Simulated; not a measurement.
The numbers below are computed, except where a source is named.
Bk+, 96 electrons, occupied as [Rn] 5f8.5 7p1.5 (fractional occupations, a model configuration). Level of theory: scalar-relativistic Kohn-Sham, r2SCAN, spin-polarised, spherical densities, finite nucleus; open shells are filled with parallel spins first (spin-orbit coupling, left out, can overturn this in heavy ions); meta-GGA in the generalised Kohn-Sham scheme; Fermi nuclear charge, rms radius 5.82 fm (estimated from 0.836 A^(1/3) + 0.57 fm) (a radial shooting solver on a logarithmic mesh with Libxc functionals).

Unscreened Slater integrals over Kohn-Sham orbitals (cm^-1). They are taken over the spin-up orbitals.

| integral | value |
|---|---|
| F0(7p,7p) | 42639 |
| F2(7p,7p) | 23996 |
| F0(7p,5f) | 54284 |
| F2(7p,5f) | 8312.3 |
| G2(7p,5f) | 2040.7 |
| G4(7p,5f) | 1819.5 |
| F0(7p,6p) | 53140 |
| F2(7p,6p) | 11857 |
| G0(7p,6p) | 1948.1 |
| G2(7p,6p) | 2667.9 |
| F0(7p,6s) | 53949 |
| G1(7p,6s) | 3466.3 |
| F0(5f,5f) | 170420 |
| F2(5f,5f) | 84064 |
| F4(5f,5f) | 54680 |
| F6(5f,5f) | 40070 |
| F0(5f,6p) | 136020 |
| F2(5f,6p) | 60156 |
| G2(5f,6p) | 39675 |
| G4(5f,6p) | 29248 |
| F0(5f,6s) | 156870 |
| G3(5f,6s) | 49089 |
| F0(6p,6p) | 120740 |
| F2(6p,6p) | 65996 |
| F0(6p,6s) | 132170 |
| G1(6p,6s) | 81622 |
| F0(6s,6s) | 149340 |

Derived for the open shells (J is the average intra-shell exchange parameter used in DFT+U). 5f: F4/F2 = 0.650, F6/F2 = 0.477, J = (286 F2 + 195 F4 + 250 F6)/6435 = 6950 cm^-1. 7p: J = F2/5 = 4799 cm^-1.

The calculation behind this took 0.34 s of wall time on one thread (processor not recorded).
